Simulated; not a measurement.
Reactions of `[SiH3]C1OC1I`.

Isolated molecules relaxed with PBE0-D4/def2-TZVP; ΔE leaves out vibrations. CBS: MP2 limit from def2 TZ/QZ plus the TZ coupled-cluster correction, frozen cores. Elements past krypton have def2 core potentials. For As, I, In outer-core shells are correlated without core-valence functions, which leaves a few kJ/mol of doubt a bond. Scalar relativity is left out up to krypton. Each species was taken in one conformer, which may not be the lowest.

**Question.** Order these by ΔE at CCSD(T)/CBS, lowest first. (Best estimate.)
A. `[SiH3][C@H]1O[C@@H]1I` + `FC[SiH2]F` → `F[SiH2]C(F)[SiH3]` + `IC1CO1`
B. `[SiH3][C@H]1O[C@@H]1I` + `[AsH3]` → `[SiH3][AsH2]` + `IC1CO1`
C. `[SiH3][C@H]1O[C@@H]1I` + `[OH][In]([F])[F]` → `[F][In]([F])[O][SiH3]` + `IC1CO1`
D. `[SiH3][C@H]1O[C@@H]1I` + `[BH2][AlH][OH]` → `[BH2][AlH][O][SiH3]` + `IC1CO1`

**Answer.** D (-27.5 kcal/mol), C (-25.2 kcal/mol), B (-9.2 kcal/mol), A (+1.0 kcal/mol).

Largest T1 diagnostic: 0.018, for `[OH][In]([F])[F]`.

Wall times of runs on species here (4 to 11 atoms): PBE0-D4/def2-TZVP relaxation (10 runs), 1.4 to 42 s each; PBE0-D4/def2-TZVP vibrational analysis (8 runs), 4.7 s to 2.2 min each. They ran on 2 to 4 threads of Arm Neoverse V1 or Arm Neoverse V2 (where recorded). Some hosts were shared with other jobs. The program was a development build.
